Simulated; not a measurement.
Results of a calculation; reference values are marked as such.
The ruthenium ion Ru4+, configuration [Kr] 4d4.

Level of theory: scalar-relativistic Kohn-Sham, PBE, spin-polarised, spherical densities, finite nucleus; open shells are filled with parallel spins first (spin-orbit coupling, left out, can overturn this in heavy ions); Fermi nuclear charge, rms radius 4.4809 fm (a radial shooting solver on a logarithmic mesh with Libxc functionals).

Energy parts (eV):
part                       energy
total                 -123189.026
kinetic                127392.002
electron-nucleus      -295102.684
Hartree                 48110.394
exchange-correlation    -3588.738

Orbitals (lengths in bohr, moments of r in powers of bohr; r(90%) holds 90 % of the orbital's charge):
| orbital | occ. | eigenvalue (eV) | r(90%) | <r^4> |
|---|---|---|---|---|
| 1s up | 1 | -21989.11 | 0.0599 | 5.909e-06 |
| 1s down | 1 | -21989.12 | 0.0599 | 5.909e-06 |
| 2s up | 1 | -3207.204 | 0.225 | 0.001076 |
| 2s down | 1 | -3206.493 | 0.225 | 0.001076 |
| 2p up | 3 | -2877.882 | 0.207 | 0.0007709 |
| 2p down | 3 | -2877.350 | 0.207 | 0.0007705 |
| 3s up | 1 | -607.9349 | 0.594 | 0.05308 |
| 3s down | 1 | -607.5777 | 0.594 | 0.05298 |
| 3p up | 3 | -499.7555 | 0.608 | 0.05777 |
| 3p down | 3 | -499.3463 | 0.607 | 0.05759 |
| 3d up | 5 | -325.8313 | 0.611 | 0.05948 |
| 3d down | 5 | -325.1836 | 0.610 | 0.05911 |
| 4s up | 1 | -128.4410 | 1.45 | 1.930 |
| 4s down | 1 | -125.0436 | 1.45 | 1.906 |
| 4p up | 3 | -97.8477 | 1.61 | 2.860 |
| 4p down | 3 | -94.2466 | 1.61 | 2.851 |
| 4d up | 4 | -53.3468 | 2.08 | 7.848 |
| 4d down | 0 | -49.6779 | 2.11 | 8.306 |

The highest occupied level is 4d up at -53.347 eV. Summed over all electrons, <r^2> = 22.55 bohr^2, which gives a Langevin (diamagnetic) susceptibility term of -17.9 x 10^-6 cm^3/mol. Spin moment in Bohr magnetons: 4.

Time and hardware: the calculation behind this needed 0.24 s (wall time) on one thread of Arm Neoverse N1. The host was shared with other jobs.
